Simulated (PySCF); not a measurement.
**Broadened absorption spectrum of [Cu(CNMe)2]+**

[Cu(CNMe)2]+, C₄H₆CuN₂ (charge +1 and singlet state).
SMILES: `C[N+]#[C-]->[Cu+]<-[C-]#[N+]C`

Level of theory: TDDFT wB97X-D/def2-SVPD, vertical, gas phase, core orbitals frozen in the response in PySCF 2.14.0, density-fitted response routines. Geometry: PBE0-D3(BJ)/def2-SVP; no solvent, vibrations or thermal averaging.

Computed states:

```csv
state,E (eV),f
S1,5.36,0.051
S2,5.36,0.051
S3,5.82,0.0000
S4,5.82,0.0000
S5,5.87,0.0000
S6,5.88,0.0002
S7,5.88,0.0002
S8,6.04,0.030
S9,6.04,0.030
S10,6.46,0.620
S11,6.93,0.0000
S12,6.93,0.0000
S13,7.19,0.0000
```

Each state is given a Gaussian of 0.25 eV full width at half maximum, with ε(max) = 2.175×10⁸ f / Δν̃ (Δν̃ the width in cm⁻¹). The cross-section is σ = 3.8235×10⁻²¹ ε cm², given in Mb (10⁻¹⁸ cm²). The width is an assumption, not a result. The curve ends short of the highest state used, and states not computed would add to its high-energy end.

Question: What does the envelope look like, and where are its maxima?

Answer: 
(λ (nm), σ (Mb)): (188.2, 123.96), (190.3, 223.44), (192.4, 252.62), (194.5, 184.65), (196.6, 90.52), (198.7, 33.69), (200.7, 17.86), (202.8, 20.51), (204.9, 24.78), (207.0, 22.39), (209.1, 14.78), (211.2, 7.26), (213.3, 2.73), (215.3, 0.89), (217.4, 0.44), (219.5, 1.10), (221.6, 3.67), (223.7, 9.64), (225.8, 19.67), (227.8, 30.96), (229.9, 39.82), (232.0, 41.19), (234.1, 34.66), (236.2, 23.99), (238.3, 13.80), (240.3, 6.92), (242.4, 2.85), (244.5, 1.00), (246.6, 0.30), (248.7, 0.08)

Maxima: 231 nm (5.36 eV), ε about 11000, made up of S1 (50%) and S2 (50%); 205 nm (6.04 eV), ε about 6500, made up of S8 (50%) and S9 (50%); 192 nm (6.46 eV), ε about 67000, made up of S10 (100%) (ε in L mol⁻¹ cm⁻¹; maxima over ε = 5, shares over 10%).

Question: What would ε be at 6.46 eV, the highest of these maxima, with half the width (0.125 eV)?

Answer: About 134000 L mol⁻¹ cm⁻¹ against 66800, a factor of about 2.00; a lone state at its own centre would give exactly 2.

Question: Does any computed singlet lie in the visible range?

Answer: No computed singlet lies in the visible range (380 to 750 nm); the lowest, at 231 nm, stands 2.10 eV above its violet end (3.26 eV).

Question: Coming from long wavelengths, where does ε first pass 100 L mol⁻¹ cm⁻¹?

Answer: At about 246 nm (5.04 eV), 0.32 eV below S1.

All these states lie below the vertical ionisation energy of 14.20 eV (ΔSCF).

Hardware: Arm Neoverse V1, one thread, shared host. Cost: 3.6 min (with the writing of density and orbital grids), 1.1 GiB resident at most.
